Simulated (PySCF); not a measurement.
Predicted microwave data (PBE0-D3(BJ)/def2-SVP geometry optimisation, gas phase in PySCF) for one isomer of C4H7Al:

```
Rotational constants : A = 14457, B = 1403, C = 1299 MHz
Dipole components    : |μa| = 1.22 D, |μb| = 0.89 D, |μc| = 0.01 D
Inertial defect      : -6.32 u·Å²
κ                    : -0.98
```

Task: Which candidate fits, each taken in the one conformer that was computed?
A. `[CH2:1]=[C:2]1[CH2:3][C@@H:4]1[AlH2:5]` with C3–C4–Al5–H 179° and -5°
B. `[AlH2:1][C@@H:2]1[C@H:3]2[CH2:4][C@@H:5]12` with H–Al1–C2–C3 -146° and 34°
C. `CC#[C][AlH][CH3]`

Result: C. It is CC#[C][AlH][CH3], a near-prolate asymmetric top. The candidates at the same level (rigid rotor, commonest isotopes):

```
                      SMILES  A (MHz)  B (MHz)  C (MHz)  μa (D)  μb (D)  μc (D)  Δ (u·Å²)  point group                        rotor
          C=C1C[C@@H]1[AlH2]     6981     2797     2273    0.34    0.62    0.39    -30.77           C1               asymmetric top
[AlH2][C@@H]1[C@H]2C[C@@H]12    15112     2212     2207    0.58    0.00    0.47    -32.91           Cs                            –
            CC#[C][AlH][CH3]    14457     1403     1299    1.22    0.89    0.01     -6.32            –  near-prolate asymmetric top
```

`C=C1C[C@@H]1[AlH2]` has B 99 % too high; `[AlH2][C@@H]1[C@H]2C[C@@H]12` has C 70 % too high. No structure here is proved a minimum.

Time and hardware: 3 timed runs behind this (PBE0-D3(BJ)/def2-SVP geometry optimisation; inputs of 12 atoms) took 22 to 43 s of wall time each, on one thread of Arm Neoverse V1 or Arm Neoverse V2 (where recorded). Some hosts were shared with other jobs, which can slow a run.
